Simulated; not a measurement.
Task: Species: At27+. Configuration: [Kr] 4d10 4f12 (the NIST ground configuration). Calculated with a radial shooting solver on a logarithmic mesh with Libxc functionals: non-relativistic Kohn-Sham, LB94 model potential, spin-polarised, spherical densities, point nucleus; open shells are filled with parallel spins first (spin-orbit coupling, left out, can overturn this in heavy ions); relativity is left out, which matters for an element this heavy. Some entries of the table are withheld. Estimate them.

| orbital | occ. | eigenvalue (eV) | <r^2> (bohr^2) | <1/r> (bohr^-1) |
|---|---|---|---|---|
| 1s down | 1 | -86168.58 | 0.0004226 | 84.49 |
| 1s up | 1 | -86168.57 | 0.0004226 | 84.49 |
| 2s down | 1 | -15319.93 | 0.006525 | 19.97 |
| 2s up | 1 | -15319.82 | 0.006525 | 19.97 |
| 2p down | 3 | -14812.88 | 0.004798 | 20.02 |
| 2p up | 3 | -14812.81 | 0.004798 | 20.02 |
| 3s up | 1 | -4306.426 | 0.03970 | 7.810 |
| 3s down | 1 | -4305.752 | 0.03967 | 7.813 |
| 3p up | 3 | -4061.264 | 0.03635 | 7.776 |
| 3p down | 3 | -4060.723 | 0.03632 | 7.778 |
| 3d up | 5 | -3602.570 | 0.02770 | 7.720 |
| 3d down | 5 | -3602.328 | 0.02769 | 7.722 |
| 4s up | 1 | -1555.311 | 0.1795 | (1) |
| 4s down | 1 | -1552.619 | 0.1797 | (2) |
| 4p up | 3 | -1445.045 | 0.1807 | 3.450 |
| 4p down | 3 | -1442.349 | 0.1809 | 3.448 |
| 4d up | 5 | -1240.909 | 0.1803 | (3) |
| 4d down | 5 | -1238.202 | 0.1805 | (4) |
| 4f up | 7 | (5) | 0.1696 | 3.085 |
| 4f down | 5 | (6) | 0.1699 | 3.085 |

Result: 
(1) 4s up <1/r> (bohr^-1): 3.521
(2) 4s down <1/r> (bohr^-1): 3.518
(3) 4d up <1/r> (bohr^-1): 3.310
(4) 4d down <1/r> (bohr^-1): 3.307
(5) 4f up eigenvalue (eV): -963.2362
(6) 4f down eigenvalue (eV): -960.6558

The run behind this needed 0.3 s on one thread (processor not recorded).
